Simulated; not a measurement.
Results of a calculation; reference values are marked as such.
The americium ion Am61+, configuration [Ar] 3d10 4s2 4p4 (the NIST ground configuration). Code: a radial shooting solver on a logarithmic mesh with Libxc functionals. Model: scalar-relativistic Kohn-Sham, LDA (Slater exchange, VWN5 correlation), spin-polarised, spherical densities, finite nucleus; open shells are filled with parallel spins first (spin-orbit coupling, left out, can overturn this in heavy ions); Fermi nuclear charge, rms radius 5.9048 fm.

Unscreened Slater integrals over Kohn-Sham orbitals (hartree). They are taken over the spin-up orbitals.

\begin{tabular}{lr}
integral & value \\ \hline
F0(4p,4p) & 3.1036 \\
F2(4p,4p) & 1.6024 \\
F0(4p,4s) & 3.1717 \\
G1(4p,4s) & 2.1131 \\
F0(4p,3d) & 3.9176 \\
F2(4p,3d) & 1.1628 \\
G1(4p,3d) & 0.37553 \\
G3(4p,3d) & 0.38366 \\
F0(4s,4s) & 3.2485 \\
F0(4s,3d) & 4.0465 \\
G2(4s,3d) & 0.40616 \\
F0(3d,3d) & 6.9874 \\
F2(3d,3d) & 3.5866 \\
F4(3d,3d) & 2.3140 \\
\end{tabular}

Derived for the open shells (J is the average intra-shell exchange parameter used in DFT+U). 4p: J = F2/5 = 0.3205 hartree.

The run behind this took 0.16 s of wall time on one thread (processor not recorded).
